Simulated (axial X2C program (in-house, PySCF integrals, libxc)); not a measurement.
# RgH: non-relativistic, spin-free and two-component

All values come from calculations with an axial X2C code built on PySCF integrals, spin-free (one-electron X2C) or two-component (2c: spin–orbit coupling with atomic mean-field Coulomb and Gaunt terms, which also bring small scalar terms), in Dyall basis sets with cores contracted in-house; open shells are unrestricted. The non-relativistic limit was reached by multiplying the speed of light by 100.

Basis sets: H dyall-v2z, Rg dyall-v2z.

Non-relativistic state: M_S = 0, Λ = 0 (closed shell).

```tsv
level	Re (Å)	ωe (cm⁻¹)	De (eV)
PBE0	1.926	1427.7	1.86
HF	2.016	1334.4	1.12
MP2	1.912	1476.3	1.53
```

With scalar relativity, and then with spin–orbit coupling:

Spin-free state M_S = 0, Λ = 0 (closed shell); 2c state Ω = 0 (closed shell).

```csv
level,Hamiltonian,Re (Å),ωe (cm⁻¹),De (eV)
PBE0,spin-free,1.527,2762.7,3.34
PBE0,2c,1.537,2671.4,2.66
HF,spin-free,1.520,2832.6,2.00
HF,2c,1.529,2756.6,1.46
MP2,spin-free,1.518,2828.8,3.42
MP2,2c,1.519,2802.6,2.64
```

Fragments: Rg + H.

Split the relativistic change of Re and ωe at PBE0 into a scalar and a spin–orbit part.

Scalar (spin-free minus non-relativistic): ΔRe = -0.399 Å, Δωe = 1335.0 cm⁻¹. Spin–orbit (2c minus spin-free): ΔRe = 0.010 Å, Δωe = -91.3 cm⁻¹.

Frozen shells (counts by l): RgH Rg 6s5p3d2f, H none, 12 electrons correlated. Where the outer core of a metal is frozen, bonds come out longer and ionisation energies lower. Each entry is the lowest single determinant of a limited PBE0 search at one distance. De goes to single-determinant-based atoms at the same level (for ions the charge split of lowest energy) and is withheld (n/a) where an atom does not fit its ground term or J level. Main or longest-lived isotopes. The functionals have no current term, which raises determinants with orbital currents.

Run times: 9 timed runs behind this (inputs of 2 atoms) took 1.3 to 4.1 s of wall time each (median 2.2 s), on one thread of Intel Xeon at 2.3 GHz. The hosts were shared with other jobs, which can slow a run.
